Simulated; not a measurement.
Program: an electronic-structure code. Geometries: PBE0-D4/def2-TZVP. ΔE: electronic, gas phase. CCSD(T)/CBS adds triple-zeta CCSD(T) − MP2 to the extrapolated MP2 energy (def2 sets, frozen cores). This one scheme is used for every species. Functionals use def2-TZVPP. B3LYP here is the variant with VWN-RPA as its local correlation; programs differ in this. One conformer a species, not always the lowest.

Reaction (formal exchange of groups at the Si–N bond): `C[SiH2]N[SiH2]F` + `[CH3][AlH][SH]` → `C[SiH2][CH2][AlH][SH]` + `N[SiH2]F`

**Question.** Is it downhill or uphill in electronic energy at CCSD(T)/CBS, and by how much? (Best estimate.)

**Answer.** Computed: Uphill: ΔE = +11.1 kcal/mol.

**Question.** What do these levels give: PBE-D4, B3LYP-D4, B2PLYP, HF/def2-TZVPP, MP2/def2-TZVPP, SCS-MP2/def2-TZVPP, CCSD/def2-TZVPP, CCSD(T)/def2-TZVPP, HF/def2-QZVPP, SCS-MP2/def2-QZVPP, MP2/CBS(def2), CCSD/CBS(def2)? (Best estimate.)

**Answer.** The calculation gave: PBE-D4 9.4, B3LYP-D4 11.6, B2PLYP 12.4, HF/def2-TZVPP 14.8, MP2/def2-TZVPP 11.1, SCS-MP2/def2-TZVPP 12.0, CCSD/def2-TZVPP 11.8, CCSD(T)/def2-TZVPP 11.2, HF/def2-QZVPP 15.0, SCS-MP2/def2-QZVPP 12.0, MP2/CBS(def2) 10.9, CCSD/CBS(def2) 11.6 kcal/mol.

Largest T1 diagnostic among the species: 0.011.

In def2-TZVPP, CCSD(T) changes the Hartree–Fock value by −3.6 kcal/mol (the triples alone add −0.6 kcal/mol) and MP2 changes it by −3.7 kcal/mol. The D4 term adds −1.2 kcal/mol with B3LYP and −0.7 kcal/mol with PBE0; it sums over pairs of atoms, weighted by their polarisabilities, and B3LYP, whose exchange is more repulsive, gets the larger term.

Wall-clock times of runs on species here (7 to 14 atoms): PBE-D4/def2-TZVPP single point (4 runs), 1.6 to 4 s each; B3LYP-D4/def2-TZVPP single point (4 runs), 2.4 to 9.5 s each; PBE0-D4/def2-TZVP relaxation (4 runs), 12 s to 2 min each; PBE0-D4/def2-TZVP vibrational analysis (3 runs), 43 s to 2.4 min each. They ran on 2 to 4 threads of Arm Neoverse V1 or Intel Xeon Platinum 8581C (where recorded). Some hosts were shared, so the times are rough. The program was a development build.
